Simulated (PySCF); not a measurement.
Choosing a molecule for a target property.

Each SMILES stands for a single optimised conformer of the isolated species, non-relativistic unless stated. Electronic properties by PySCF.

The conformers computed, where there is a choice (atom-mapped SMILES and torsion angles):
- `[CH3:1][C:2]([CH3:3])([CH3:4])[O:5][GaH2:6]`: C1–C2–O5–Ga6 -122°
- `[CH3:1][C:2]([CH3:3])([CH2:4][F:5])[C@H:6]([F:7])[CH2:8][F:9]`: C1–C2–C4–F5 -179°, C1–C2–C6–F7 57°, C2–C6–C8–F9 -74°
- `[OH:1][B:2]([OH:3])[c:4]1[cH:5][cH:6][cH:7][cH:8][cH:9]1`: O1–B2–C4–C5 3°, H–O1–B2–O3 0°, H–O3–B2–O1 -179°
- `[CH3:1][c:2]1[p:3][cH:4][cH:5][p:6][c:7]1[CH:8]1[CH2:9][CH2:10]1`: P6–C7–C8–C9 -97°
- `[CH3:1][CH:2]([CH3:3])[O:4][SiH2:5][PH3+:6]`: C1–C2–O4–Si5 -28°, C2–O4–Si5–P6 -172°

The conformers of `[GaH3-][O+]1CCCC1` aren't listed.

Question: Wanted: smallest rotational constant below 0.7 GHz (PBE0-D3(BJ)/def2-SVP) and HOMO–LUMO gap below 8.8 eV (CAM-B3LYP/def2-SVPD), at PBE0-D3(BJ)/def2-SVP geometries. Which candidate meets both?
A. `Cc1pccpc1C1CC1`
B. `CC(C)(C)[O][GaH2]`
C. `OB(O)c1ccccc1`
D. `CC(C)(CF)[C@H](F)CF`

Answer: A. Computed values:
```csv
species,smallest rotational constant,HOMO–LUMO gap
Cc1pccpc1C1CC1,0.579 GHz,6.65 eV
OB(O)c1ccccc1,0.863 GHz,8.72 eV
CC(C)(CF)[C@H](F)CF,1.092 GHz,11.67 eV
CC(C)(C)[O][GaH2],1.181 GHz,8.90 eV
```

Question: Wanted: static isotropic polarisability above 100 au (CAM-B3LYP/def2-SVPD) and lowest singlet excitation below 8 eV (TDDFT CAM-B3LYP/def2-SVPD), at PBE0-D3(BJ)/def2-SVP geometries. Which candidate meets both?
A. `CC(C)(CF)[C@H](F)CF`
B. `Cc1pccpc1C1CC1`
C. `CC(C)(C)[O][GaH2]`
D. `CC[AsH2]`

Answer: B. Computed values:
| species | static isotropic polarisability | lowest singlet excitation |
| --- | --- | --- |
| CC[AsH2] | 59.1 au | 6.26 eV |
| CC(C)(CF)[C@H](F)CF | 74.7 au | 8.82 eV |
| CC(C)(C)[O][GaH2] | 83.0 au | 5.36 eV |
| Cc1pccpc1C1CC1 | 142.4 au | 4.19 eV |

Question: Wanted: lowest triplet excitation (Tamm–Dancoff) below 4.5 eV (TDA CAM-B3LYP/def2-SVPD) and HOMO energy above -8 eV (CAM-B3LYP/def2-SVPD), at PBE0-D3(BJ)/def2-SVP geometries. Which candidate meets both?
A. `CC(C)O[SiH2][PH3+]`
B. `CC1=PC=CP=C1C1CC1`
C. `[GaH2][O]C(C)(C)C`
D. `[GaH3-][O+]1CCCC1`
E. `OB(O)c1ccccc1`
F. `C(F)[C@H](C(C)(CF)C)F`
G. `[H][As]([H])CC`

Answer: B. Computed values:
```
              species  lowest triplet excitation (Tamm–Dancoff)  HOMO energy
    CC1=PC=CP=C1C1CC1                                   2.45 eV     -7.77 eV
        OB(O)c1ccccc1                                   3.94 eV     -8.59 eV
    [GaH2][O]C(C)(C)C                                   5.06 eV     -9.19 eV
       [H][As]([H])CC                                   5.34 eV     -8.43 eV
    [GaH3-][O+]1CCCC1                                   6.09 eV     -8.78 eV
   CC(C)O[SiH2][PH3+]                                   6.26 eV    -13.81 eV
C(F)[C@H](C(C)(CF)C)F                                   8.49 eV    -10.44 eV
```

Question: Wanted: vertical ionisation energy between 9.6 eV and 10.5 eV (ΔSCF CAM-B3LYP/def2-SVPD) and electronic spatial extent ⟨r²⟩ about the centre of nuclear charge below 1300 bohr² (CAM-B3LYP/def2-SVPD), at PBE0-D3(BJ)/def2-SVP geometries. Which candidate meets both?
A. `CC(C)(CF)[C@H](F)CF`
B. `Cc1pccpc1C1CC1`
C. `[GaH2][O]C(C)(C)C`
D. `CC(O[SiH2][PH3+])C`
E. `OB(O)C1=CC=CC=C1`

Answer: C. Computed values:
| species | vertical ionisation energy | electronic spatial extent ⟨r²⟩ about the centre of nuclear charge |
| --- | --- | --- |
| Cc1pccpc1C1CC1 | 8.36 eV | 1943 bohr² |
| OB(O)C1=CC=CC=C1 | 9.29 eV | 1268 bohr² |
| [GaH2][O]C(C)(C)C | 9.83 eV | 1100 bohr² |
| CC(C)(CF)[C@H](F)CF | 11.17 eV | 1244 bohr² |
| CC(O[SiH2][PH3+])C | 14.52 eV | 1311 bohr² |

Wall-clock times: PBE0-D3(BJ)/def2-SVP geometry optimisation (4 runs, 16 to 20 atoms), 54 s to 3.9 min each; TDDFT CAM-B3LYP/def2-SVPD (7 runs, 10 to 20 atoms), 12 s to 17 min each. They ran on one thread of Arm Neoverse N1 or Intel Xeon 6975P-C (where recorded). Each time covers all that its run computed. Some hosts were shared with other jobs, which can slow a run.
